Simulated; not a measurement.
Geometry optimisation, DFT PBEsol, scalar-relativistic, plane waves, PAW.

Input file:

```yaml
crystal:
  lattice:
    - [7.67918, 0.0, 0.0]
    - [3.83959, 6.650365, 0.0]
    - [0.0, 0.0, 18.868765]
  atoms:
    - { symbol: H, position: [0.1666667, 0.1666667, 0.0529976] }
    - { symbol: H, position: [0.6666667, 0.1666667, 0.0529976] }
    - { symbol: H, position: [0.1666667, 0.6666667, 0.0529976] }
    - { symbol: H, position: [0.6666667, 0.6666667, 0.0529976] }
    - { symbol: Si, position: [0.1666667, 0.1666667, 0.1324941] }
    - { symbol: Si, position: [0.6666667, 0.1666667, 0.1324941] }
    - { symbol: Si, position: [0.1666667, 0.6666667, 0.1324941] }
    - { symbol: Si, position: [0.6666667, 0.6666667, 0.1324941] }
    - { symbol: Si, position: [-0.1666667, 0.3333333, 0.1740312] }
    - { symbol: Si, position: [0.3333333, 0.3333333, 0.1740312] }
    - { symbol: Si, position: [-0.1666667, 0.8333333, 0.1740312] }
    - { symbol: Si, position: [0.3333333, 0.8333333, 0.1740312] }
    - { symbol: Si, position: [-0.1666667, 0.3333333, 0.2986423] }
    - { symbol: Si, position: [0.3333333, 0.3333333, 0.2986423] }
    - { symbol: Si, position: [-0.1666667, 0.8333333, 0.2986423] }
    - { symbol: Si, position: [0.3333333, 0.8333333, 0.2986423] }
    - { symbol: Si, position: [0.0, 0.0, 0.3401794] }
    - { symbol: Si, position: [0.5, 0.0, 0.3401794] }
    - { symbol: Si, position: [0.0, 0.5, 0.3401794] }
    - { symbol: Si, position: [0.5, 0.5, 0.3401794] }
    - { symbol: H, position: [0.5, 0.0, 0.417026] }
    - { symbol: H, position: [0.0, 0.5, 0.417026] }
    - { symbol: H, position: [0.5, 0.5, 0.417026] }
    - { symbol: W, position: [0.7372413, -0.0052151, 0.529381], spin: 1.0 }
    - { symbol: F, position: [0.7372413, -0.0052151, 0.4323953] }
    - { symbol: F, position: [0.658001, 0.2626173, 0.529381] }
    - { symbol: F, position: [0.4737245, 0.0579192, 0.529381] }
    - { symbol: F, position: [0.8164815, -0.2730475, 0.529381] }
    - { symbol: F, position: [1.000758, -0.0683494, 0.529381] }
    - { symbol: F, position: [0.7372413, -0.0052151, 0.6263666] }
magnetization:
  spin_polarized: true
basis:
  ecutwfc: 420.0
kpoints:
  mp_grid: { grid: [2, 2, 1] }
hamiltonian:
  xc: pbesol
  pseudopotentials: { kind: paw, paw: { folder: soft_1 } }
scf:
  occupations: { method: gaussian, width: 0.02 }
  lower_state_search: "off"
relax:
  f_tol: 0.03
  max_steps: 60
  adjacent_minimum: "off"
  constraints: [{ sites: [0, 1, 2, 3, 4, 5, 6, 7] }]
output:
  write_density: true
  write_potential: true
  elf: true
  volumetric_format: npy
```

Run as:

```bash
$ dft run input.yaml --threads 4 --pin off --max-ram 10240MiB --backend cpu --events-out ev --progress --plain --runs-dir out
```

Task: Where does it end, and by what steps?

Result: It converged. The force dipped under the threshold on the way, but the program's further checks kept it going. Limits of this set-up: coarse k mesh, slab without dipole correction, no dispersion correction for a molecule that may bind weakly, PAW files made for another functional, a typed lattice constant that wasn't relaxed here. After 34 steps the energy has fallen by 1.470 eV; F28 moved furthest, 2.76 Å. Joined: Si17–F25 (2.68 → 1.72 Å).

```
step  energy less start (eV)  largest force component (eV/Å)  accepted
   0                  0.0000                           1.649       yes
   2                 -0.8110                           0.159       yes
   4                 -0.9162                           0.047       yes
   6                 -0.9524                           0.118       yes
   8                 -0.9646                           0.043       yes
  10                 -0.9712                           0.045       yes
  12                 -0.9779                           0.040       yes
  14                 -0.9863                           0.046       yes
  16                 -0.9992                           0.098       yes
  18                 -1.0175                           0.058       yes
  20                 -1.0313                           0.113       yes
  22                 -1.0515                           0.243       yes
  24                 -1.2456                           0.917       yes
  26                 -1.2708                           2.718        no
  28                 -1.4493                           0.179       yes
  30                 -1.4665                           0.078       yes
  32                 -1.4694                           0.036       yes
  34                 -1.4702                           0.017       yes
```

```xyz
30
Lattice="7.6792 0.0000 0.0000 3.8396 6.6504 0.0000 0.0000 0.0000 18.8688" Properties=species:S:1:pos:R:3
H 1.920 1.108 1.000
H 5.759 1.108 1.000
H 3.840 4.434 1.000
H 7.679 4.434 1.000
Si 1.920 1.108 2.500
Si 5.759 1.108 2.500
Si 3.840 4.434 2.500
Si 7.679 4.434 2.500
Si 0.000 2.215 3.219
Si 3.839 2.218 3.266
Si 1.924 5.542 3.262
Si 5.755 5.543 3.266
Si 0.001 2.239 5.542
Si 3.841 2.216 5.613
Si 1.894 5.517 5.615
Si 5.785 5.518 5.623
Si -0.002 0.010 6.238
Si 3.841 0.010 6.386
Si 1.912 3.301 6.375
Si 5.770 3.299 6.377
H 3.847 0.004 7.887
H 1.822 3.268 7.871
H 5.862 3.260 7.872
W 7.682 -0.787 9.903
F 7.666 0.210 7.946
F 7.669 0.857 10.831
F 5.877 -0.652 9.584
F 7.687 -2.410 8.892
F 9.481 -0.625 9.565
F 7.704 -1.652 11.532
```

Whether the end is a true minimum wasn't checked by a vibrational analysis.

The run took 7.3 min on 4 threads of Arm Neoverse V2, on a shared host, peak memory 2.3 GiB.
